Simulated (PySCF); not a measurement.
Dipole moment and polarisability of `CC(C)O[SiH2][SiH]([SiH3])[SiH3]`

C3H16OSi4.
Geometry (PBE0-D3(BJ)/def2-SVP, Å), atoms numbered from 1 in this order:
```
atom  x, y, z in Å
C1     2.630    1.126   -0.934
C2     2.135    0.062    0.030
C3     2.485   -1.343   -0.416
O4     0.723    0.131    0.153
Si5   -0.139    1.169    1.138
Si6   -2.271    0.212    1.047
Si7   -1.820   -2.058    0.667
Si8   -3.437    1.088   -0.787
H9     2.177    0.975   -1.926
H10    2.363    2.135   -0.585
H11    3.725    1.082   -1.039
H12    2.592    0.242    1.025
H13    3.574   -1.467   -0.510
H14    2.107   -2.080    0.307
H15    2.022   -1.553   -1.393
H16    0.444    1.168    2.521
H17   -0.097    2.582    0.638
H18   -3.040    0.421    2.316
H19   -1.309   -2.227   -0.726
H20   -0.797   -2.561    1.634
H21   -3.062   -2.879    0.823
H22   -4.737    0.377   -0.995
H23   -3.712    2.546   -0.596
H24   -2.593    0.913   -2.009
```

Level: CAM-B3LYP/def2-SVPD (PySCF), static field, nuclei fixed, core orbitals frozen in the response. The polarisability tensor in these axes (au):

```
x   175.58  -1.92   4.99
y    -1.92 163.64  -4.08
z     4.99  -4.08 142.14
```

Give the principal values, the mean and the anisotropy Δα = √{½[(α1 − α2)² + (α2 − α3)² + (α1 − α3)²]}.

Principal values 140.79, 163.78 and 176.79 au; mean 160.45 au = 23.78 Å³ = 26.46 × 10⁻⁴⁰ C²·m²/J; Δα = 31.58 au (20 % of the mean).

What is the dipole moment, and where does it point?

(1.31, 0.41, 0.22) D, 1.39 D in size, pointing from the negative to the positive side. Measured along this direction, the outermost atoms are H22 at the negative end and H11 at the positive end.

Find the Langevin capture rate constant for NH4+ (18.034 u) meeting this molecule (180.028 u), k = 2.342 × 10⁻⁹ cm³/s × √(α in Å³ / reduced mass in u).

The reduced mass is 16.39 u, so k = 2.82 × 10⁻⁹ cm³/s. The formula leaves out the permanent dipole, which adds to the capture rate.

What would n − 1 = 2πNα be for an ideal gas of these molecules at 273.15 K and 1 atm, electronic part alone?

N = p/kT = 2.6868 × 10¹⁹ cm⁻³, so n − 1 = 2π × N × 23.78 × 10⁻²⁴ cm³ = 4014 × 10⁻⁶ at long wavelengths, for an ideal gas.

Molar refractivity from α?

Lorentz–Lorenz: R = (4π/3)N_A α = 2.5225 cm³/(mol·Å³) × 23.78 Å³ = 60.0 cm³/mol, in the limit of long wavelengths.

What are the principal values of the traceless quadrupole moment, Θ = ½Σq(3rr − r²1), about the centre of nuclear charge?

-3.81, -1.86, 5.67 D·Å. The values depend on the origin, since the dipole doesn't vanish. The electronic extent ⟨r²⟩ about the same centre is 2765 bohr², a root-mean-square distance of 2.81 Å for the 98 electrons.

Along which axes do the principal values lie, and how far do the nuclei extend along each?

Largest value along (0.97, -0.19, 0.16), where the nuclei span 8.48 Å; middle along (0.21, 0.97, -0.13), 6.20 Å; least along (-0.13, 0.16, 0.98), 4.74 Å. The response follows the extents in order.

The structure is a single PBE0-D3(BJ)/def2-SVP conformer in the gas phase; no vibrational or solvent corrections.

Timing: the TDDFT CAM-B3LYP/def2-SVPD run behind this (24 atoms in its input) needed 14 min of wall time on one thread (processor not recorded).
